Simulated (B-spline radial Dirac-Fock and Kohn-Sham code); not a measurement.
## Pu⁵⁶⁺: scattering cross sections and density moments

System: plutonium as Pu⁵⁶⁺, configuration [Kr] 4d2.

Input file task.json (cfg lists n, l and occupation; rrms is the nuclear radius in fm):

```json
{"items": [{
  "Z": 94,
  "q": 56,
  "cfg": [[1, 0, 2], [2, 0, 2], [2, 1, 6], [3, 0, 2], [3, 1, 6], [3, 2, 10], [4, 0, 2], [4, 1, 6], [4, 2, 2]],
  "A": 244,
  "rrms": 5.8948,
  "do": ["scatter"],
  "s": [0.0, 0.05, 0.1, 0.15, 0.2, 0.25, 0.3, 0.35, 0.4, 0.45, 0.5, 0.6, 0.7, 0.8, 0.9, 1.0, 1.1, 1.2, 1.4, 1.6, 1.8, 2.0, 2.5, 3.0, 3.5, 4.0, 5.0, 6.0],
  "pz": [0, 0.1, 0.14, 0.19, 0.26, 0.36, 0.5, 0.69, 0.96, 1.3, 1.8, 2.5, 3.5, 4.8, 6.7, 9.2, 13.0, 18.0, 24.0, 34.0, 46.0],
  "hv_scatter": [2000, 5000, 8047.8, 10000, 17479.3, 20000, 30000, 1000000]
}]}
```

Command: `python xray_run.py task.json out`

Level of theory: relativistic Hartree-Fock (Dirac-Fock) wave functions, averaged over the configuration; a radial atomic solver.

- Sum of ⟨r⟩: 5.839 bohr
- Sum of ⟨r²⟩: 1.399 bohr²
- Sum of ⟨1/r⟩: 703.53 per bohr
- Langevin diamagnetic susceptibility: -1.11 × 10⁻⁶ cm³/mol
- Lamb shielding (α²/3)Σ⟨1/r⟩: 12490 ppm

Coherent scattering is the Thomson cross section weighted by f₀², without anomalous dispersion; incoherent scattering is Klein-Nishina weighted by S. The Lamb formula is the non-relativistic shielding expression. Electron correlation is left out. A dash stands where the photon energy is too low for the approximation behind that column; near and below the binding energies the other columns are rough too.

```
hν (keV)  coherent (b)  incoherent (b)  incoherent per electron (b)
       2         953.9               –                            –
       5         920.0               –                            –
  8.0478         861.8               –                            –
      10         816.2               –                            –
 17.4793         626.3           3.811                        0.100
      20         567.9           4.492                        0.118
      30         392.4           6.791                        0.179
    1000         1.291           7.804                        0.205
```

Incoherent scattering overtakes coherent scattering between 30 and 1000 keV.

Values without a named source are computed, but for edge energies of neutral atoms, which are taken from tables.
